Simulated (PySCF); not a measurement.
Isomers of C8H8F2, one GFN2-xTB conformer each. Single-point energies are computed at PBE0/pcSseg-1 (PySCF, gas phase, no added dispersion term), electronic only.

```csv
SMILES,GFN2-xTB relative energy (kJ/mol)
FC(F)Cc1ccccc1,0.0
FCC1=CC(F)=CCC=C1,128.4
```

Conformers: `[F:1][CH:2]([F:3])[CH2:4][c:5]1[cH:6][cH:7][cH:8][cH:9][cH:10]1` with F1–C2–C4–C5 68°, C2–C4–C5–C6 92°; `[F:1][CH2:2][C:3]1=[CH:4][C:5]([F:6])=[CH:7][CH2:8][CH:9]=[CH:10]1` with F1–C2–C3–C4 -2°, C3–C4–C5–F6 147°, C5–C7–C8–C9 67°, C7–C8–C9–C10 -69°, C2–C3–C10–C9 -152°.

Task: What does PBE0/pcSseg-1 give for the same structures?

Result: 
```csv
SMILES,PBE0/pcSseg-1 E (Eh),PBE0/pcSseg-1 (kJ/mol),GFN2-xTB (kJ/mol),point group
FC(F)Cc1ccccc1,-508.74818,0.0,0.0,C1
FCC1=CC(F)=CCC=C1,-508.68135,175.5,128.4,C1
```

Both levels put the same isomer lowest. As drawn, the lower has an aromatic ring and two fluorines on one carbon, which the higher lacks; the higher has a C=C bond outside aromatic rings, which the lower lacks.

Task: Which frontier levels, dipoles and rotational constants go with these structures?

Result: 
```csv
SMILES,"HOMO (eV, PBE0/pcSseg-1)",LUMO (eV),dipole (D),"A, B, C (MHz)"
FC(F)Cc1ccccc1,-7.40,-0.42,2.14,"3292, 740.0, 659.1"
FCC1=CC(F)=CCC=C1,-6.76,-1.27,3.21,"1866, 1061, 727.9"
```

Of two timed runs behind this (PBE0/pcSseg-1 NMR shielding; inputs of 18 atoms), the shorter took 42 s of wall time and the longer 62 s, on one thread of Intel Xeon Platinum 8488C (where recorded). Some hosts were shared with other jobs.
